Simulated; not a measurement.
Ideal-gas functions of ClH3SbSi (`[SiH3][Sb][Cl]`) radical at 600 K and 1 bar, from a frequency run at PBE0-D4/def2-TZVP.

Molar mass 188.32 g/mol, point group Cs (symmetry number 1), electronic degeneracy 2, moments of inertia 133.199, 217.741, 344.995 u Å². Harmonic wavenumbers (cm⁻¹, unscaled): 91, 96, 303, 361, 447, 485, 850, 926, 933, 2209, 2228, 2234.

Use S(trans) = R[1.5 ln M + 2.5 ln T − 1.1517]; rotational temperatures θ = 24.2544 K / I; S(rot) = R[ln(√π/σ · √(T³/θAθBθC)) + 1.5]; for each mode x = 1.438777 ν̃/T, S = R[x/(eˣ − 1) − ln(1 − e⁻ˣ)] and H = RT x/(eˣ − 1); 1 cm⁻¹ = 0.0119627 kJ/mol; R = 8.31446 J/(mol·K).

Q: By hand: the entropy, in J/(mol·K).

A: Translation 188.7. Rotation: θ = 0.1821, 0.1114, 0.0703 K, giving 124.3. Vibration, mode by mode: 20.99, 20.54, 11.15, 9.77, 8.12, 7.51, 3.70, 3.20, 3.16, 0.26, 0.25, 0.25, in all 88.9. Electronic 5.8. Sum 407.7 J/(mol·K).

Q: By hand: H − E and G − E in kJ/mol, counted from the electronic energy.

A: Zero-point energy ½ × 11163 × 0.0119627 = 66.8; thermal vibration 25.4; translation, rotation and pV give 4 RT = 20.0. H − E = 112.2 kJ/mol, and G − E = 112.2 − 600 × 407.7/1000 = -132.4 kJ/mol.

Vibration gives 22 % of the entropy, 41.5 J/(mol·K) of it from the modes under 150 cm⁻¹: soft modes count most, and the harmonic formula is weakest for them.

Wall-clock times of runs on this molecule (6 atoms): PBE0-D4/def2-TZVP relaxation, 20 s; PBE0-D4/def2-TZVP vibrational analysis, 75 s. They ran on 4 threads of Arm Neoverse V1. The hosts were shared, so the times are rough. The program was a development build.
